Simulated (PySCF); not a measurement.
Isomers C3H8N2Si:

A. `C=C1CN[Si@H]1N`
B. SMILES [SiH](N)(N)C1=CC1
C. `C[C@@H](C#N)[SiH2]N`
D. SMILES C=C/C=N\[SiH2]N

Spectrum 1. 1H NMR (500 MHz, computed): δ 4.92 (m, 1H), 4.80 (m, 1H), 1.93 (m, 1H), 1.40 (d, 3H), 0.16 (br s, 2H). 13C{1H} NMR (computed): δ 125.7 (C), 15.1 (CH3), 8.5 (CH).

Spectrum 2. 1H NMR (500 MHz, computed): δ 8.62 (d, 1H), 6.46 (m, 1H), 6.22 (m, 1H), 5.94 (m, 1H), 5.20 (s, 2H), 0.78 (br s, 2H). 13C{1H} NMR (computed): δ 173.2 (CH), 142.9 (CH), 136.9 (CH2).

Spectrum 3. 1H NMR (500 MHz, computed): δ 8.06 (t, 1H), 5.50 (s, 1H), 0.93 (m, 2H), 0.42 (br s, 4H). 13C{1H} NMR (computed): δ 136.7 (CH), 127.3 (C), 6.4 (CH2).

Spectrum 4. 1H NMR (500 MHz, computed): δ 5.85 (m, 1H), 5.85 (m, 1H), 5.32 (s, 1H), 4.13 (m, 1H), 4.00 (m, 1H), 1.30 (br s, 2H), 1.21 (br s, 1H). 13C{1H} NMR (computed): δ 166.5 (C), 127.9 (CH2), 53.3 (CH2).

Isolated molecule, one conformer, rapidly exchanging positions averaged, relativity neglected. GFN2-xTB geometry; GIAO PBE0/pcSseg-1 shieldings; PySCF 2.14.0 with density-fitted response routines.

Chemical shifts δ = σref − σ; 1H (σ = 31.72 ppm), 13C (σ = 186.93 ppm) against TMS, all at this level. Where no couplings were computed, multiplicities follow the n + 1 count of equivalent neighbours, and m marks all less simple cases (inequivalent or close neighbours, rings, F or P nearby). Shifts are as computed. Against solution values, carbons near 30 ppm lie about +3 ppm off and those near 130 ppm about +5 ppm. Of 1309 compounds with measured shifts, 239 miss one by over three times the rms of a fit or turn the order of signals round; such compounds aren't used in these exercises. OH and NH positions are gas-phase values without hydrogen bonding to other molecules.

Match each spectrum to its structure.

## Answers

1–C, 2–D, 3–B, 4–A.

- Spectrum 1 (C): 3 13C signals; δC 125.7 is a nitrile carbon; δC 15.1 is a methyl carbon.
- Spectrum 2 (D): 3 13C signals; δC 142.9 is an alkene CH; δC 136.9 is a terminal =CH2 carbon.
- Spectrum 3 (B): 3 13C signals; δC 136.7 is an alkene CH; δC 127.3 is a fully substituted alkene carbon.
- Spectrum 4 (A): 3 13C signals; δC 127.9 is a terminal =CH2 carbon; δC 53.3 is an allylic sp3 CH2 bonded to N.

Cost: 4 timed runs behind this (PBE0/pcSseg-1 NMR shielding; inputs of 14 atoms) took 29 to 38 s of wall time each, on one thread of Arm Neoverse N1. The hosts were shared, so the times are rough.
